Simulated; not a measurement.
Isolated molecules relaxed with PBE0-D4/def2-TZVP; ΔE leaves out vibrations. CCSD(T)/CBS adds triple-zeta CCSD(T) − MP2 to the extrapolated MP2 energy (def2 sets, frozen cores). This one scheme is used for every species. DFT in def2-TZVPP. One conformer a species, not always the lowest.

`C=C[Si](N)(N)N` + NH₃ → `N[Si](N)(N)N` + `C=C`  (ligand exchange at the Si–C bond)

(1) Is it downhill or uphill in electronic energy at CCSD(T)/CBS, and by how much? (Best estimate.)

(2) What do these levels give: revPBE-D4, BHLYP, RPA@PBE/def2-TZVPP, CCSD/def2-TZVPP, HF/def2-QZVPP, CCSD/CBS(def2)? (Best estimate.)

Largest T1 diagnostic among the species: 0.011.

Answers

(1) The calculation gave: Downhill: ΔE = -55.2 kJ/mol.

(2) Computed: revPBE-D4 -46.2, BHLYP -64.5, RPA@PBE/def2-TZVPP -50.8, CCSD/def2-TZVPP -56.7, HF/def2-QZVPP -70.7, CCSD/CBS(def2) -58.3 kJ/mol.

From PBE to PBE0 (25 % exact exchange), in def2-TZVPP and without D4, ΔE moves by −3.9 kJ/mol. The D4 term adds +4.9 kJ/mol with B3LYP and +3.1 kJ/mol with PBE0; it sums over pairs of atoms, weighted by their polarisabilities, and B3LYP, whose exchange is more repulsive, gets the larger term.

B3LYP here is the variant with VWN-RPA as its local correlation; programs differ in this.

Wall times of runs on species here (4 to 15 atoms): revPBE-D4/def2-TZVPP single point (4 runs), 0.45 to 2.4 s each; CCSD(T)/def2-TZVPP single point (4 runs), 1.6 s to 10 min each. They ran on 2 to 4 threads of various AMD EPYC, Arm Neoverse and Intel Xeon processors. The hosts were shared, so the times are rough. The program was a development build.
